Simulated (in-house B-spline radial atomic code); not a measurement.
Whole-atom quantities along the 38-electron series, configuration 1s2 2s2 2p6 3s2 3p6 3d10 4s2 4p6 4d3/2(2). Breit and QED terms are first order and not part of the total energy; the density at the nucleus is averaged over the nuclear charge. Computed with a B-spline radial code for spherical atoms: Dirac-Hartree-Fock, jj configuration that fills j = l - 1/2 first, finite nuclei.

```
  ion    Z  E/Z² (Eh)  Σ<r²> (bohr²)  n(0)/Z³ (bohr⁻³)  Lamb diamagnetic shielding (ppm)  repulsion over attraction  Breit energy (eV)  self-energy (eV)  vacuum polarisation (eV)
Th52+   90    -3.0261         1.5763            6.3236                           11629.3                   0.074787             891.83            839.44                    -191.9
Pa53+   91    -3.0399         1.5278            6.6933                           11839.4                   0.073779             927.34            879.99                   -204.55
 U54+   92    -3.0535         1.4813            6.9248                           12051.8                   0.072793             963.84            922.34                   -217.57
Np55+   93    -3.0675         1.4367            7.3608                           12270.2                   0.071808            1001.62            966.71                   -231.98
Pu56+   94    -3.0814          1.394            7.6239                           12490.9                   0.070846            1040.44           1013.09                   -246.73
Am57+   95    -3.0955         1.3529            8.0134                             12717                   0.069889            1080.55           1061.63                   -262.79
Cm58+   96    -3.1098         1.3134             8.518                           12948.9                   0.068937            1121.99           1112.42                   -280.22
Bk59+   97    -3.1243         1.2754            8.9761                           13184.9                   0.067999            1164.67           1165.47                   -298.56
Cf60+   98    -3.1388         1.2389            9.4351                           13425.8                   0.067072            1208.67           1220.89                   -318.03
Es61+   99    -3.1536         1.2038             9.947                           13672.4                   0.066153            1254.08           1278.81                    -338.9
Fm62+  100    -3.1685           1.17            10.459                           13924.4                   0.065244            1300.89           1339.37                   -361.06
Md63+  101    -3.1836         1.1374             11.04                           14182.8                    0.06434            1349.22           1402.78                   -384.88
No64+  102     -3.199          1.106            11.661                           14447.5                   0.063445            1399.09            1469.2                   -410.35
```

With what power of Z does the column «Σ<r²> (bohr²)» change over this range?

A fit of the logarithm of its size against log Z from Z = 90 to 102 has slope -2.83. Unscreened non-relativistic hydrogenic orbitals would give -2.

Cost: 13 timed runs behind this took 0.32 to 1.1 s of wall time each (median 0.48 s), on one thread (processor not recorded).
